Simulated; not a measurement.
Calculated with an electronic-structure code (gas phase, PBE0-D4/def2-TZVP geometries, no zero-point term in ΔE). CCSD(T)/CBS is the MP2 limit (def2-TZVPP, def2-QZVPP) plus CCSD(T) − MP2 in def2-TZVPP, frozen cores. This one scheme is used for every species. Functionals use def2-TZVPP. Each species was taken in one conformer, which may not be the lowest.

Consider the silylene formation by 1,1-elimination: `C[SiH2]CC=S` → `CCC=S` + `[SiH2]`.

| level | ΔE (kJ/mol) | difference from CCSD(T)/CBS |
| --- | --- | --- |
| LDA (SPW92) | 314.3 | 33.6 |
| PBE0-D4 | 296.1 | 15.4 |
| BLYP | 249.0 | -31.7 |
| BHLYP | 271.3 | -9.4 |
| HF/def2-SVP | 240.0 | -40.7 |
| MP2/def2-SVP | 273.8 | -6.9 |
| HF/def2-TZVPP | 250.4 | -30.3 |
| MP2/def2-TZVPP | 296.9 | 16.2 |
| SCS-MP2/def2-QZVPP | 284.6 | 3.9 |
| CCSD/CBS(def2) | 274.5 | -6.2 |
| CCSD(T)/CBS | 280.7 | 0 |

Largest T1 diagnostic among the species: 0.015.

Leaving LDA and LC-ωPBE aside and taking each functional with its dispersion term where it has one, the values, not all of them listed here, spread over 38.0 kJ/mol, from BLYP-D4 to r2SCAN-D4. LDA lies +35.3 kJ/mol from PBE without D4. At CCSD(T), def2-SVP lies −33.4 kJ/mol from the extrapolated value and def2-TZVPP −8.4 kJ/mol. From BLYP to BHLYP (50 % exact exchange), in def2-TZVPP and without D4, ΔE moves by +22.3 kJ/mol.

CCSD(T)/CBS has its own doubt, a few kJ/mol and more with outer-core shells, so smaller differences from it don't rank the levels.

Wall times of runs on species here (3 to 13 atoms): BLYP-D4/def2-TZVPP single point (3 runs), 0.25 to 2.5 s each; PBE0-D4/def2-TZVPP single point (3 runs), 0.25 to 3.7 s each; MP2/def2-QZVPP single point (2 runs), 24 to 31 s each; PBE0-D4/def2-TZVP vibrational analysis (3 runs), 0.9 s to 3.1 min each. They ran on 2 to 4 threads of AMD EPYC 7B13 or Arm Neoverse V2 (where recorded). Some hosts were shared with other jobs. The program was a development build.
